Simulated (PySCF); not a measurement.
A series of related molecules.

All values: PBE0/pcSseg-1 (PySCF) at GFN2-xTB geometries, gas phase, one conformer each.

**Question.** Rank by dipole moment, lowest first.
A. `[CH3:1][CH2:2][NH:3][SiH2:4][C@@H:5]([CH3:6])[CH:7]1[CH2:8][CH2:9]1` with C1–C2–N3–Si4 -147°, C2–N3–Si4–C5 177°, N3–Si4–C5–C6 178°, Si4–C5–C7–C8 158°
B. `[CH3:1][CH2:2][NH:3][SiH2:4][C@H:5]([CH3:6])[C:7]([CH3:8])=[S:9]` with C1–C2–N3–Si4 -152°, C2–N3–Si4–C5 169°, N3–Si4–C5–C6 170°, Si4–C5–C7–C8 -96°
C. `[CH2:1]=[C:2]([CH3:3])[C@@H:4]([CH3:5])[SiH2:6][NH:7][CH2:8][CH3:9]` with C1–C2–C4–C5 137°, C2–C4–Si6–N7 51°, C4–Si6–N7–C8 176°, Si6–N7–C8–C9 -147°
D. `[CH3:1][CH2:2][NH:3][SiH2:4][C@@H:5]([CH3:6])[CH2:7][CH3:8]` with C1–C2–N3–Si4 -84°, C2–N3–Si4–C5 179°, N3–Si4–C5–C6 143°, Si4–C5–C7–C8 61°
E. `[CH3:1][CH2:2][NH:3][SiH2:4][C@H:5]([CH3:6])[C:7]([CH3:8])=[O:9]` with C1–C2–N3–Si4 -81°, C2–N3–Si4–C5 -172°, N3–Si4–C5–C6 100°, Si4–C5–C7–C8 100°
F. `[CH3:1][CH2:2][NH:3][SiH2:4][C@@H:5]([CH3:6])[C:7]([F:8])([F:9])[F:10]` with C1–C2–N3–Si4 -143°, C2–N3–Si4–C5 171°, N3–Si4–C5–C6 -56°

**Answer.** C (0.58 D), A (0.93 D), D (1.08 D), F (2.19 D), E (2.44 D), B (2.97 D).

**Question.** Rank by HOMO energy, highest first.
A. `C=C(C)[C@@H](C)[SiH2]NCC`
B. `CCN[SiH2][C@H](C)C(C)=O`
C. `CCN[SiH2][C@H](N(C)C)C`
D. `CCN[SiH2][C@H](C)C(C)=S`
E. `C([C@@H]([SiH2]NCC)C)C`

**Answer.** C (-5.98 eV), D (-6.12 eV), A (-6.47 eV), E (-6.59 eV), B (-6.90 eV).

All values together:

```json
{"SMILES": "CCN[SiH2]CC", "change": "parent", "formula": "C4H13NSi", "μ (D)": "1.06", "HOMO (eV)": "-6.58", "LUMO (eV)": "0.92", "lowest IAO charge (e)": "-0.676 (N)", "highest IAO charge (e)": "+0.888 (Si)", "lowest Hirshfeld charge (e)": "-0.245 (N)", "highest Hirshfeld charge (e)": "+0.362 (Si)"}
{"SMILES": "CCN[SiH2]C(C)C", "change": "H on C replaced by CH3", "formula": "C5H15NSi", "μ (D)": "1.00", "HOMO (eV)": "-6.61", "LUMO (eV)": "1.08", "lowest IAO charge (e)": "-0.673 (N)", "highest IAO charge (e)": "+0.868 (Si)", "lowest Hirshfeld charge (e)": "-0.241 (N)", "highest Hirshfeld charge (e)": "+0.358 (Si)"}
{"SMILES": "CCN[SiH2][C@H](C)C(C)=O", "change": "H on C replaced by COCH3", "formula": "C6H15NOSi", "μ (D)": "2.44", "HOMO (eV)": "-6.90", "LUMO (eV)": "-0.37", "lowest IAO charge (e)": "-0.677 (N)", "highest IAO charge (e)": "+0.899 (Si)", "lowest Hirshfeld charge (e)": "-0.255 (O)", "highest Hirshfeld charge (e)": "+0.373 (Si)"}
{"SMILES": "C=C(C)[C@@H](C)[SiH2]NCC", "change": "H on C replaced by isopropenyl", "formula": "C7H17NSi", "μ (D)": "0.58", "HOMO (eV)": "-6.47", "LUMO (eV)": "0.33", "lowest IAO charge (e)": "-0.681 (N)", "highest IAO charge (e)": "+0.885 (Si)", "lowest Hirshfeld charge (e)": "-0.242 (N)", "highest Hirshfeld charge (e)": "+0.356 (Si)"}
{"SMILES": "C#C[C@H](C)[SiH2]NCC", "change": "H on C replaced by ethynyl", "formula": "C6H13NSi", "μ (D)": "0.61", "HOMO (eV)": "-6.67", "LUMO (eV)": "0.57", "lowest IAO charge (e)": "-0.676 (N)", "highest IAO charge (e)": "+0.906 (Si)", "lowest Hirshfeld charge (e)": "-0.243 (N)", "highest Hirshfeld charge (e)": "+0.368 (Si)"}
{"SMILES": "CCN[SiH2][C@H](C)C=O", "change": "H on C replaced by CHO", "formula": "C5H13NOSi", "μ (D)": "3.14", "HOMO (eV)": "-6.97", "LUMO (eV)": "-0.73", "lowest IAO charge (e)": "-0.682 (N)", "highest IAO charge (e)": "+0.907 (Si)", "lowest Hirshfeld charge (e)": "-0.241 (O)", "highest Hirshfeld charge (e)": "+0.375 (Si)"}
{"SMILES": "CCN[SiH2][C@@H](C)N(C)C", "change": "H on C replaced by NMe2", "formula": "C6H18N2Si", "μ (D)": "1.20", "HOMO (eV)": "-5.98", "LUMO (eV)": "0.96", "lowest IAO charge (e)": "-0.678 (N)", "highest IAO charge (e)": "+0.867 (Si)", "lowest Hirshfeld charge (e)": "-0.244 (N)", "highest Hirshfeld charge (e)": "+0.347 (Si)"}
{"SMILES": "C=C[C@H](C)[SiH2]NCC", "change": "H on C replaced by vinyl", "formula": "C6H15NSi", "μ (D)": "0.85", "HOMO (eV)": "-6.62", "LUMO (eV)": "0.17", "lowest IAO charge (e)": "-0.682 (N)", "highest IAO charge (e)": "+0.896 (Si)", "lowest Hirshfeld charge (e)": "-0.240 (N)", "highest Hirshfeld charge (e)": "+0.359 (Si)"}
{"SMILES": "CCN[SiH2][C@@H](C)C1CC1", "change": "H on C replaced by cPr", "formula": "C7H17NSi", "μ (D)": "0.93", "HOMO (eV)": "-6.50", "LUMO (eV)": "0.95", "lowest IAO charge (e)": "-0.679 (N)", "highest IAO charge (e)": "+0.887 (Si)", "lowest Hirshfeld charge (e)": "-0.240 (N)", "highest Hirshfeld charge (e)": "+0.356 (Si)"}
{"SMILES": "CCN[SiH2][C@@H](C)C(F)(F)F", "change": "H on C replaced by CF3", "formula": "C5H12F3NSi", "μ (D)": "2.19", "HOMO (eV)": "-6.89", "LUMO (eV)": "0.76", "lowest IAO charge (e)": "-0.685 (N)", "highest IAO charge (e)": "+0.896 (Si)", "lowest Hirshfeld charge (e)": "-0.239 (N)", "highest Hirshfeld charge (e)": "+0.355 (Si)"}
{"SMILES": "CCN[SiH2][C@H](C)C(C)=S", "change": "H on C replaced by C(S)CH3", "formula": "C6H15NSSi", "μ (D)": "2.97", "HOMO (eV)": "-6.12", "LUMO (eV)": "-1.74", "lowest IAO charge (e)": "-0.678 (N)", "highest IAO charge (e)": "+0.910 (Si)", "lowest Hirshfeld charge (e)": "-0.238 (N)", "highest Hirshfeld charge (e)": "+0.370 (Si)"}
{"SMILES": "CCN[SiH2][C@@H](C)CC", "change": "H on C replaced by C2H5", "formula": "C6H17NSi", "μ (D)": "1.08", "HOMO (eV)": "-6.59", "LUMO (eV)": "0.87", "lowest IAO charge (e)": "-0.671 (N)", "highest IAO charge (e)": "+0.866 (Si)", "lowest Hirshfeld charge (e)": "-0.242 (N)", "highest Hirshfeld charge (e)": "+0.356 (Si)"}
```

Conformers: `[CH3:1][CH2:2][NH:3][SiH2:4][CH2:5][CH3:6]` with C1–C2–N3–Si4 84°, C2–N3–Si4–C5 180°, N3–Si4–C5–C6 -175°; `[CH3:1][CH2:2][NH:3][SiH2:4][CH:5]([CH3:6])[CH3:7]` with C1–C2–N3–Si4 -81°, C2–N3–Si4–C5 -53°, N3–Si4–C5–C6 -56°; `[CH3:1][CH2:2][NH:3][SiH2:4][C@H:5]([CH3:6])[C:7]([CH3:8])=[O:9]` with C1–C2–N3–Si4 -81°, C2–N3–Si4–C5 -172°, N3–Si4–C5–C6 100°, Si4–C5–C7–C8 100°; `[CH2:1]=[C:2]([CH3:3])[C@@H:4]([CH3:5])[SiH2:6][NH:7][CH2:8][CH3:9]` with C1–C2–C4–C5 137°, C2–C4–Si6–N7 51°, C4–Si6–N7–C8 176°, Si6–N7–C8–C9 -147°; `[CH:1]#[C:2][C@H:3]([CH3:4])[SiH2:5][NH:6][CH2:7][CH3:8]` with C2–C3–Si5–N6 -55°, C3–Si5–N6–C7 -179°, Si5–N6–C7–C8 -83°; `[CH3:1][CH2:2][NH:3][SiH2:4][C@H:5]([CH3:6])[CH:7]=[O:8]` with C1–C2–N3–Si4 146°, C2–N3–Si4–C5 -170°, N3–Si4–C5–C6 60°, Si4–C5–C7–O8 -80°; `[CH3:1][CH2:2][NH:3][SiH2:4][C@@H:5]([CH3:6])[N:7]([CH3:8])[CH3:9]` with C1–C2–N3–Si4 -88°, C2–N3–Si4–C5 173°, N3–Si4–C5–C6 -170°, Si4–C5–N7–C8 -71°; `[CH2:1]=[CH:2][C@H:3]([CH3:4])[SiH2:5][NH:6][CH2:7][CH3:8]` with C1–C2–C3–C4 -142°, C2–C3–Si5–N6 54°, C3–Si5–N6–C7 177°, Si5–N6–C7–C8 -151°; `[CH3:1][CH2:2][NH:3][SiH2:4][C@@H:5]([CH3:6])[CH:7]1[CH2:8][CH2:9]1` with C1–C2–N3–Si4 -147°, C2–N3–Si4–C5 177°, N3–Si4–C5–C6 178°, Si4–C5–C7–C8 158°; `[CH3:1][CH2:2][NH:3][SiH2:4][C@@H:5]([CH3:6])[C:7]([F:8])([F:9])[F:10]` with C1–C2–N3–Si4 -143°, C2–N3–Si4–C5 171°, N3–Si4–C5–C6 -56°; `[CH3:1][CH2:2][NH:3][SiH2:4][C@H:5]([CH3:6])[C:7]([CH3:8])=[S:9]` with C1–C2–N3–Si4 -152°, C2–N3–Si4–C5 169°, N3–Si4–C5–C6 170°, Si4–C5–C7–C8 -96°; `[CH3:1][CH2:2][NH:3][SiH2:4][C@@H:5]([CH3:6])[CH2:7][CH3:8]` with C1–C2–N3–Si4 -84°, C2–N3–Si4–C5 179°, N3–Si4–C5–C6 143°, Si4–C5–C7–C8 61°.

**Question.** Give the shifts from the parent, `CCN[SiH2]CC`.

**Answer.** 
```
                    SMILES  change in μ (D)  change in HOMO (eV)  change in LUMO (eV)
            CCN[SiH2]C(C)C            -0.06                -0.03                +0.16
   CCN[SiH2][C@H](C)C(C)=O            +1.38                -0.32                -1.29
  C=C(C)[C@@H](C)[SiH2]NCC            -0.48                +0.11                -0.59
      C#C[C@H](C)[SiH2]NCC            -0.45                -0.09                -0.35
      CCN[SiH2][C@H](C)C=O            +2.08                -0.39                -1.65
   CCN[SiH2][C@@H](C)N(C)C            +0.14                +0.60                +0.04
      C=C[C@H](C)[SiH2]NCC            -0.21                -0.04                -0.75
   CCN[SiH2][C@@H](C)C1CC1            -0.13                +0.08                +0.03
CCN[SiH2][C@@H](C)C(F)(F)F            +1.13                -0.31                -0.16
   CCN[SiH2][C@H](C)C(C)=S            +1.91                +0.46                -2.66
      CCN[SiH2][C@@H](C)CC            +0.02                -0.01                -0.05
```

Run times: 12 timed runs behind this (PBE0/pcSseg-1 NMR shielding; inputs of 19 to 27 atoms) took 17 s to 2.1 min of wall time each (median 84 s), on one thread of Arm Neoverse N1 or Intel Xeon 6975P-C. The hosts were shared with other jobs, which can slow a run.
